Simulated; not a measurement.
```yaml
crystal:
  periodic: [false, false, false]
  atoms:
    - {symbol: Cu, position_ang: [-0.038898, 0.015472, -0.874822]}
    - {symbol: C, position_ang: [0.489459, -0.673564, 1.245767]}
    - {symbol: C, position_ang: [-0.360530, 0.606035, 1.314072]}
    - {symbol: H, position_ang: [-0.022117, -1.785594, 1.347907]}
    - {symbol: H, position_ang: [1.716094, -0.627970, 1.290963]}
    - {symbol: H, position_ang: [0.160523, 1.713667, 1.415408]}
    - {symbol: H, position_ang: [-1.577539, 0.556142, 1.472235]}
    - {symbol: C, position_ang: [-0.148060, 0.076987, -2.951758]}
    - {symbol: N, position_ang: [-0.218942, 0.118815, -4.259760]}
basis:
  gaussian: {orbitals: 6-31G, nuclear_model: gaussian}
hamiltonian: {xc: {name: SVWN5}}
scf: {omitted_lower_state_checks: [starts]}
output: {forces: true}
```

```sh
$ dft run in.yaml --threads 4 --pin off --events-out ev --progress --plain --max-ram 3916MiB
```

Shortened log:

```
Functional definition: SVWN5
  name "SVWN5"
  cite "Dirac, Proc. Camb. Phil. Soc. 26, 376 (1930) doi:10.1017/S0305004100016108"
  cite "Slater, Phys. Rev. 81, 385 (1951) doi:10.1103/PhysRev.81.385"
  cite "Vosko, Wilk & Nusair, Can. J. Phys. 58, 1200 (1980) doi:10.1139/p80-159"
  exchange = slater_x
  correlation = vwn5_c
these checks for a lower state are left out or cut short: starts
924 factors; integrals over basis functions are off by at most 2.5e-4 eV
mean field evaluation 1: about -49169.6898 eV, gradient 5.4e1 eV
mean field evaluation 2: about -49068.5070 eV, gradient 1.4e2 eV
mean field evaluation 4: about -49162.4168 eV, gradient 7.7e1 eV
mean field evaluation 8: about -49177.2798 eV, gradient 7.6e-2 eV
mean field -49177.27980748 eV, -1807.2316993675 hartree, gradient 1.2e-5 eV, S^2 0.000000; 0 other end points of the search recorded, 0 dependent functions left out
the calculation of the forces begins
reference -49177.27984982 eV, -1807.2317009233 hartree; 29, 29 occupied and 44, 44 virtual orbitals, 924 factors
Total energy: -49177.27984982 eV, -1807.2317009233 hartree
Atom 0 at    -0.038898     0.015472    -0.874822 Å, force    -0.017099     0.026185     0.017588 eV/Å
Atom 1 at     0.489459    -0.673564     1.245767 Å, force    -1.228335     1.785258    -1.193266 eV/Å
Atom 2 at    -0.360530     0.606035     1.314072 Å, force     1.106373    -1.729483    -1.395470 eV/Å
Atom 3 at    -0.022117    -1.785594     1.347907 Å, force     1.209243     2.859863    -0.156254 eV/Å
Atom 4 at     1.716094    -0.627970     1.290963 Å, force    -3.108909    -0.015848    -0.014660 eV/Å
Atom 5 at     0.160523     1.713667     1.415408 Å, force    -1.223507    -2.852025    -0.163547 eV/Å
Atom 6 at    -1.577539     0.556142     1.472235 Å, force     3.092687     0.022389    -0.304524 eV/Å
Atom 7 at    -0.148060     0.076987    -2.951758 Å, force    -0.319647     0.192639    -5.810413 eV/Å
Atom 8 at    -0.218942     0.118815    -4.259760 Å, force     0.489194    -0.288977     9.020547 eV/Å
Dipole moment:     0.086820    -0.048158     1.667606 e Å
Checks for a lower state left out: starts
```

Hardware: 4 threads of Arm Neoverse V2 on a shared host. Wall time 0.75 s.

The 6-31G sets use Cartesian d functions.
